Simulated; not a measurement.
Input file for C3H8BN, SMILES `CN1CBC1`:

```yaml
crystal:
  periodic: [false, false, false]
  atoms:
    - {symbol: C, position_ang: [-1.449073, 0.606512, 0.445015]}
    - {symbol: N, position_ang: [-0.071210, 0.223555, 0.569623]}
    - {symbol: C, position_ang: [0.882707, 0.772077, -0.409232]}
    - {symbol: B, position_ang: [1.545969, -0.650251, -0.468646]}
    - {symbol: C, position_ang: [0.276961, -1.179870, 0.290032]}
    - {symbol: H, position_ang: [-1.555950, 1.680502, 0.618736]}
    - {symbol: H, position_ang: [-1.866225, 0.377861, -0.554522]}
    - {symbol: H, position_ang: [-2.051910, 0.082394, 1.191303]}
    - {symbol: H, position_ang: [1.421576, 1.671556, -0.096799]}
    - {symbol: H, position_ang: [0.411836, 0.992125, -1.388595]}
    - {symbol: H, position_ang: [2.553062, -1.118159, -0.902374]}
    - {symbol: H, position_ang: [-0.409195, -1.653533, -0.440806]}
    - {symbol: H, position_ang: [0.331953, -1.839667, 1.161066]}
basis:
  gaussian: {orbitals: def2-TZVPP}
correlation: {method: ccsd_t}
output: {orbitals: {seedname: orbitals}}
```

```sh
$ dft run in.yaml --threads 4 --pin off --events-out ev --progress --plain
```

Log, shortened:

```
Functional definition: HF
1567 factors; integrals over basis functions are off by at most 8.6e-4 eV
mean field evaluation 1: about -5367.3337 eV, gradient 3.7e1 eV
mean field evaluation 2: about -5367.5950 eV, gradient 3.7e1 eV
mean field evaluation 4: about -5371.4877 eV, gradient 5.4e0 eV
mean field evaluation 8: about -5371.5748 eV, gradient 3.1e-1 eV
mean field evaluation 16: about -5371.5755 eV, gradient 1.5e-6 eV
mean field -5371.57545639 eV, -197.4017570376 hartree, gradient 1.5e-6 eV, S^2 0.000000; 0 other end points of the search recorded, 0 dependent functions left out
5 core orbitals not correlated: weight in the atoms' cores, before any rotation towards them, 1.000 or more for the frozen orbitals, at most 0.000 for the correlated occupied ones
reference -5371.57545639 eV, -197.4017570376 hartree; 14, 14 occupied and 248, 248 virtual orbitals, 1567 factors
second order -22.25968402 eV of doubles, -0.00000000 eV of singles
cycle   1  -22.84441389 eV  change   -5.8e-1 eV  update   9.6e-2
cycle   2  -23.40662955 eV  change   -5.6e-1 eV  update   2.7e-2
cycle   3  -23.50427305 eV  change   -9.8e-2 eV  update   1.3e-2
cycle   4  -23.49830099 eV  change    6.0e-3 eV  update   3.3e-3
cycle   5  -23.49756900 eV  change    7.3e-4 eV  update   1.8e-3
cycle   6  -23.49782012 eV  change   -2.5e-4 eV  update   6.6e-4
cycle   7  -23.49745226 eV  change    3.7e-4 eV  update   3.4e-4
cycle   8  -23.49739763 eV  change    5.5e-5 eV  update   1.5e-4
cycle   9  -23.49744837 eV  change   -5.1e-5 eV  update   7.2e-5
cycle  10  -23.49742200 eV  change    2.6e-5 eV  update   3.0e-5
perturbative correction -0.97236847 eV, -0.0357338823 hartree
Total energy: -5396.04524687 eV, -198.3010052515 hartree
```

It took 2.7 min on 4 threads of a server CPU on a shared host, with 7.1 GiB of host memory at the peak.

The correlation energy is -24.470 eV, 4.0 % of it from (T); the T1 diagnostic reads 0.0107.
